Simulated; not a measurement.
Values are calculated unless marked as measured or tabulated.
Problem. Ionisation of Lr+, [Rn] 5f14 7s2, to Lr2+, [Rn] 5f14 7s1, under several functionals. Non-relativistic Kohn-Sham, spin-polarised, spherical densities, point nucleus; open shells are filled with parallel spins first (spin-orbit coupling, left out, can overturn this in heavy ions); a radial shooting solver on a logarithmic mesh with Libxc functionals. Known Delta-SCF values: PBE 12.227 eV; LDA (Slater exchange, Perdew-Zunger correlation) 12.477 eV. What does exchange-only B88 give, and what is its highest occupied eigenvalue?

Solution. 11.402 eV by Delta-SCF; the 7s eigenvalue is -8.947 eV. NIST: 14.54 eV (theoretical).

Beside tabulated values, note that relativity, absent from the non-relativistic runs, is large for the heavy elements.

Time and hardware: 24 timed runs behind this needed 0.27 to 0.42 s of wall time each (median 0.32 s), on one thread (processor not recorded).
